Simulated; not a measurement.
The numbers below are computed, except where a source is named.
Ra73+, 15 electrons, occupied as [Ne] 3s2 3p2 4p1 (not the ground configuration). Code: a radial shooting solver on a logarithmic mesh with Libxc functionals. Model: non-relativistic Kohn-Sham, Wu-Cohen GGA, spin-polarised, spherical densities, point nucleus; open shells are filled with parallel spins first (spin-orbit coupling, left out, can overturn this in heavy ions); relativity is left out, which matters for an element this heavy.

Normalised radial functions P(r) = r R(r), r in bohr:

| r | 3s up | 3p up | 3d up |
|---|---|---|---|
| 0.0005693 | 0.1570 | 0.0024 | 0.0000 |
| 0.0007179 | 0.1954 | 0.0038 | 0.0000 |
| 0.0009127 | 0.2441 | 0.0061 | 0.0000 |
| 0.001151 | 0.3013 | 0.0097 | 0.0001 |
| 0.001452 | 0.3697 | 0.0152 | 0.0001 |
| 0.001845 | 0.4533 | 0.0241 | 0.0003 |
| 0.002327 | 0.5466 | 0.0375 | 0.0005 |
| 0.002935 | 0.6508 | 0.0581 | 0.0010 |
| 0.003701 | 0.7623 | 0.0893 | 0.0020 |
| 0.004705 | 0.8773 | 0.1380 | 0.0040 |
| 0.005934 | 0.9748 | 0.2077 | 0.0078 |
| 0.007483 | 1.0389 | 0.3080 | 0.0149 |
| 0.009513 | 1.0402 | 0.4541 | 0.0288 |
| 0.012 | 0.9428 | 0.6446 | 0.0538 |
| 0.01513 | 0.7113 | 0.8865 | 0.0987 |
| 0.01923 | 0.3029 | 1.1799 | 0.1804 |
| 0.02426 | -0.2491 | 1.4693 | 0.3140 |
| 0.03059 | -0.8878 | 1.6922 | 0.5275 |
| 0.03858 | -1.4605 | 1.7355 | 0.8477 |
| 0.04904 | -1.7337 | 1.4451 | 1.3062 |
| 0.06185 | -1.4350 | 0.7330 | 1.8493 |
| 0.07799 | -0.4726 | -0.3766 | 2.4013 |
| 0.09915 | 1.0005 | -1.6761 | 2.8078 |
| 0.125 | 2.3104 | -2.6156 | 2.8449 |
| 0.1577 | 2.8600 | -2.8157 | 2.4277 |
| 0.2005 | 2.3960 | -2.1935 | 1.6392 |
| 0.2528 | 1.4000 | -1.2345 | 0.8488 |
| 0.3188 | 0.5475 | -0.4744 | 0.3113 |
| 0.4021 | 0.1327 | -0.1147 | 0.0738 |
| 0.5111 | 0.0165 | -0.0144 | 0.0093 |
| 0.6446 | 0.0010 | -0.0009 | 0.0006 |
| 0.8129 | 0.0000 | 0.0000 | 0.0000 |

3s up: eigenvalue -9142.5 eV, 2 radial nodes at r = 0.0220, 0.0847 bohr, <r> = 0.166 bohr, 90 % of the charge inside 0.240 bohr. 3p up: eigenvalue -8972.0 eV, 1 radial node at r = 0.0726 bohr, <r> = 0.156 bohr, 90 % of the charge inside 0.230 bohr. 3d up (empty): eigenvalue -8712.4 eV, 0 radial nodes, <r> = 0.134 bohr, 90 % of the charge inside 0.202 bohr.

The calculation behind this needed 0.09 s of wall time on one thread (processor not recorded).
